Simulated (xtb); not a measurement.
xtb input:

```bash
xtb mol.xyz --gfn 2 --sp --chrg 0 --uhf 2
```
mol.xyz:
```
8

B     -0.81529244     0.05062749     0.12459122
N      0.70866285    -0.07591415    -0.00727392
H     -1.43644041    -0.13852978    -0.96916970
H     -1.31670471     0.94637580    -0.62650059
H     -1.41064413    -0.19461223     1.10905927
H      1.02090447    -1.06805327     0.19048835
H      1.19861233     0.54212873     0.69906683
H      1.06009472     0.19095240    -0.97498284
```

Problem. What final total energy does it print?

Solution. -6.83176 Eh (GFN2-xTB).
